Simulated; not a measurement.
Relaxation of FGaH₄OSeSi (9 atoms, charge 0, multiplicity 1), to a largest force component of 0.015 eV/Å in at most 40 steps.

Computed with RKS BHLYP-D4/def2-SVP.

```xyz
9
Properties=species:S:1:pos:R:3
O -1.403 0.720 0.396
Si -0.171 -0.257 0.890
Ga 0.000 -1.188 -1.109
F -0.720 -1.636 -0.943
Se 0.606 -3.041 -0.641
H -1.686 1.306 1.189
H 0.967 0.569 1.406
H -0.605 -1.139 1.944
H 1.881 -2.903 0.252
```

Problem. Where does it end, and by what steps?

Solution. It did not converge within its limit. The force dipped under the threshold on the way, but the program's further checks kept it going. After 39 steps the energy has fallen by 98.838 eV; F4 moved furthest, 1.48 Å. The start is strongly strained (largest force component 393 eV/Å), so its close contacts needn't be bonds. Parted: F4–Se5.

```tsv
step	energy less start (eV)	largest force component (eV/Å)	accepted
0	0.0000	392.990	yes
2	-90.6528	33.815	yes
4	-97.0730	4.126	yes
6	-98.2183	1.766	yes
8	-98.6724	0.926	yes
10	-98.7827	0.473	no
12	-98.8206	0.090	yes
14	-98.8238	0.027	yes
16	-98.8255	0.143	yes
18	-98.8273	0.086	yes
20	-98.8290	0.164	yes
22	-98.8317	0.054	yes
24	-98.8319	0.194	no
26	-98.8334	0.164	yes
28	-98.8331	0.046	no
30	-98.8353	0.042	yes
32	-98.8359	0.085	yes
34	-98.8367	0.039	yes
36	-98.8373	0.095	yes
38	-98.8379	0.096	yes
39	-98.8380	0.121	yes
```

```xyz
9
Properties=species:S:1:pos:R:3
O -0.588 1.140 0.402
Si -0.562 -0.276 1.276
Ga -0.315 -1.966 -0.412
F -1.752 -2.685 -1.119
Se 1.586 -2.900 -1.360
H -0.749 1.966 0.853
H 0.582 -0.316 2.225
H -1.807 -0.466 2.063
H 2.473 -2.067 -0.543
```

Run time: 6.1 min on 2 threads of Intel(R) Xeon(R) Platinum 8259CL CPU @ 2.50GHz (Skylake/Cascade Lake) (shared host), peak memory 0.4 GiB.
